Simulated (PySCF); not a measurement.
## C–Si bond dissociation enthalpy (kJ/mol), weakest such bond computed

Level of theory: M06-2X/def2-TZVP single points in PySCF, grid level 3; every species was optimised with PBE0-D3(BJ)/def2-SVP. Enthalpies at 298.15 K use unscaled GFN2-xTB harmonic frequencies. These were taken at the GFN2-xTB minima.

```csv
molecule,value,site or products
CC[SiH2]CC (C4H12Si),349,[CH2]C + CC[SiH2]
"870-26-8, C[SiH2][SiH2]C (C2H10Si2)",350,CH3• + C[SiH2][SiH2]
ClC[Si](Cl)(Cl)Cl (CH2Cl4Si),351,[CH2]Cl + Cl[Si](Cl)Cl
CC[Si](Cl)(Cl)Cl (C2H5Cl3Si),369,[CH2]C + Cl[Si](Cl)Cl
"dimethylsilanol, C[SiH](C)O (C2H8OSi)",382,CH3• + C[SiH]O
C[SiH2]O[SiH2]C (C2H10OSi2),383,CH3• + C[SiH2]O[SiH2]
```

Gas phase, one low conformer a species, no spin-orbit coupling; the best conformer of a species may have been missed, which can turn small differences round.

Cost: 6 timed runs behind this (inputs of 8 to 17 atoms) took 3.4 to 15 min of wall time each (median 6.6 min), on one thread of various AMD EPYC, Arm Neoverse and Intel Xeon processors. The hosts were shared, so the times are rough.
